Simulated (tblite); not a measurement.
Species: C₅H₆OS₂ (charge -1 and doublet state).
Atom-mapped SMILES: `[CH3:1][O:2][C-:3]1[CH:4][CH:5]=[C:6]([SH:7])[S:8]1` (hydrogens: H9, H10, H11 on C1; H12 on C4; H13 on C5; H14 on S7)
Bond orders are those of one Lewis drawing.

Computed with GFN2-xTB (tblite), gas phase: L-BFGS steps from a force-field or distance-geometry start until the largest atomic force falls under 0.01 eV/Å.

Geometry at step 3:
```
atom  x, y, z in Å
C1      2.6078    0.6960    0.1260
O2      1.8527   -0.3679   -0.3762
C3      0.4686   -0.3394   -0.2121
C4     -0.3372   -1.3378   -0.6834
C5     -1.7060   -1.1167   -0.4242
C6     -1.9402    0.0701    0.1914
S7     -3.5541    0.6536    0.6681
S8     -0.3888    1.0073    0.5656
H9      3.6631    0.4795   -0.0820
H10     2.3402    1.6381   -0.3655
H11     2.4831    0.8053    1.2085
H12     0.0387   -2.2078   -1.1668
H13    -2.5030   -1.7909   -0.7039
H14    -3.0256    1.8101    1.2173
```

Problem. What forces act on the atoms?

Solution. 
```csv
atom,Fx (eV/Å),Fy (eV/Å),Fz (eV/Å)
C1,-0.052,0.010,0.030
O2,-0.200,-0.112,-0.037
C3,-0.039,-0.025,0.128
C4,0.168,0.586,0.279
C5,-0.151,0.219,0.213
C6,-0.548,0.232,-0.277
S7,-0.090,-0.135,0.185
S8,0.640,-0.127,-0.065
H9,-0.182,-0.116,-0.055
H10,-0.092,0.064,0.081
H11,-0.101,0.073,0.021
H12,0.224,-0.401,-0.315
H13,0.147,-0.097,0.016
H14,0.276,-0.171,-0.202
```

The largest, 0.67 eV/Å, acts on C4 (C6, S8 within 3 % of it); the rms over all components is 0.225 eV/Å. The forces sum to zero within rounding, as they must for an isolated molecule in no field.

Problem. Give the force on C4 in Eh/bohr and in nN.

Solution. 0.670 eV/Å ÷ 51.422 = 0.01304 Eh/bohr, and 0.670 eV/Å × 1.602 = 1.07 nN.

Problem. How far is this geometry from the end of the optimisation?

Solution. 0.383 eV above it, and 0.626 Å rms away after alignment. The bonds farthest from their final lengths, with half the difference of the two atoms' forces along the bond (positive lengthens):

```tsv
bond	now (Å)	final (Å)	force along bond (eV/Å)
C5=C6	1.357	1.402	-0.07
C6–S8	1.851	1.812	+0.43
S7–H14	1.385	1.349	-0.02
C4–C5	1.411	1.388	+0.12
C4–H12	1.064	1.080	+0.55
O2–C3	1.394	1.382	-0.07
```

The angle farthest from its final value is C1–O2–C3, 118.6° against 113.3°.

Of the 6 listed bonds off by 0.010 Å or more, this force points towards the final length in 3.

What follows is the cost of the whole relaxation. Time: 0.81 s wall. Hardware: an Arm Neoverse V2 with one thread, shared host.
